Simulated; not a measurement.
**Abstraction of F: C2H3F3 + GeH2(CH3) → C2H3F2 + GeH2(CH3)F**

Species: C2H3F3 (1,1,2-trifluoroethane) `FCC(F)F`, singlet; GeH2(CH3), doublet; C2H3F2 `[CH2]C(F)F`, doublet; GeH2(CH3)F, singlet. A radical takes F: the energy is the difference in strength between the C–F bond broken and the Ge–F bond made.

Shapes, held fixed at every level: PBE0-D4/def2-TZVP. Flexible molecules stand in one conformer, not always the lowest. Programs: an electronic-structure code. The zero-point and thermal change to 298 K, harmonic and unscaled (PBE0-D4/def2-TZVP), is -8.6 kJ/mol.

```
               level                    kind  ΔH(298 K) (kJ/mol)  less CCSD(T)/def2-TZVPP core time (sum over the molecules)
       HF/def2-TZVPP            Hartree–Fock              -104.2                    -22.7                                  –
    SPW92/def2-TZVPP                     LDA               -49.5                    +32.0                                8 s
   PBE-D4/def2-TZVPP                     GGA               -68.1                    +13.4                               15 s
r2SCAN-D4/def2-TZVPP                meta-GGA               -87.3                     -5.8                               32 s
  PBE0-D4/def2-TZVPP           global hybrid               -73.3                     +8.2                               18 s
  wB97X-V/def2-TZVPP  range-separated hybrid               -80.1                     +1.4                               51 s
        MP2/def2-SVP     perturbation theory               -70.6                    +10.9                                  –
  CCSD(T)/def2-TZVPP   coupled cluster or CI               -81.5                      0.0                            9.2 min
```

The highest level, CCSD(T)/def2-TZVPP, gives ΔH(298 K) = -81.5 kJ/mol; the levels span -104.2 to -49.5. The column of differences is taken from that level and isn't an error. No measured value is set beside it here. Open shells run unrestricted unless RO is named. Relativity is left out for Ge unless named. Correlated rows may include outer-core shells of Ge, which these sets cover unevenly. Core time is wall time times threads, on shared x86 and Arm servers, and rough.

Timing: 32 timed runs behind this (inputs of 7 to 8 atoms) took 0.7 to 71 s of wall time each (median 3.6 s), on 2 threads of AMD EPYC 7R13 (where recorded), plus one NVIDIA H100 GPU for one of the runs. Among them: PBE-D4/def2-TZVPP single point (4 runs), 1.4 to 2 s each on 2 threads; CCSD(T)/def2-SVP single point (4 runs), 2.5 to 6.5 s each on 2 threads; wB97X-V/def2-TZVPP single point (4 runs), 3.8 to 8 s each on 2 threads; PBE0-D4/def2-TZVP vibrational analysis (4 runs), 59 to 71 s each on 2 threads. This isn't a like-for-like benchmark. Some hosts and some GPUs were shared, so the times are rough. The program was a development build.
